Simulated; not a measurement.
Values are calculated unless marked as measured or tabulated.
Th+, configuration [Rn] 6d1 7s2. Code: a radial shooting solver on a logarithmic mesh with Libxc functionals. Model: scalar-relativistic Kohn-Sham, Wu-Cohen GGA, spin-polarised, spherical densities, finite nucleus; open shells are filled with parallel spins first (spin-orbit coupling, left out, can overturn this in heavy ions); Fermi nuclear charge, rms radius 5.7848 fm.

Radial electron density D(r) = 4 pi r^2 rho(r):

r (bohr),D(r) (e/bohr),spin D(r)
0.001438,31.44,-0.00000967
0.001981,46.16,-0.0000145
0.002706,64.72,-0.0000212
0.003727,87.01,-0.0000318
0.005091,108.7,-0.0000493
0.007011,124.9,-0.0000846
0.009578,128.8,-0.000156
0.01319,120.7,-0.000295
0.01802,113.7,-0.000459
0.02482,127.9,-0.000315
0.0339,161.3,0.00122
0.04632,174.8,0.00597
0.06378,148.7,0.0143
0.08714,143.1,0.0187
0.12,168.2,0.00876
0.1639,132.9,-0.000329
0.2258,101.7,0.0222
0.3084,119.5,0.0313
0.4247,76.52,-0.000923
0.5803,40.57,0.0499
0.7991,31.56,0.0861
1.092,16.46,-0.00879
1.503,9.093,0.125
2.054,5.003,0.419
2.806,2.114,0.414
3.864,0.9541,0.180
5.279,0.2605,0.0299
7.27,0.02437,0.00103
9.932,0.0005970,-0.0000173

D(r) has 4 maxima, at r = 0.00898, 0.0438, 0.122, 0.304 bohr, and minima at 0.0179, 0.0773, 0.217 bohr, inside which lie 1.85, 10.88, 30.17 electrons.

Time and hardware: the run behind this needed 0.36 s of wall time on one thread (processor not recorded).
